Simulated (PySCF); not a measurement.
Level of theory: B3LYP-D3(BJ)/def2-TZVP (PySCF 2.14.0). All species are isolated molecules in the gas phase. One relaxed conformer stands for a flexible species; it need not be the lowest. B3LYP has the VWN-RPA correlation part, as in Gaussian. 

Reference species (SMILES): `[SiH2]=CN=[SiH2]` (Si–C–N–Si torsion 180°) (neutral, multiplicity 1).

| Property | Value |
|---|---|
| HOMO | -5.28 eV |
| HOMO–LUMO gap | 2.95 eV |

Changed species: `[SiH2]1[SiH]=CN1`.

Task: Predict the effect on the HOMO and HOMO–LUMO gap.

Result: the HOMO drops by 0.22 eV, to -5.50 eV; the HOMO–LUMO gap rises by 0.73 eV, to 3.68 eV.
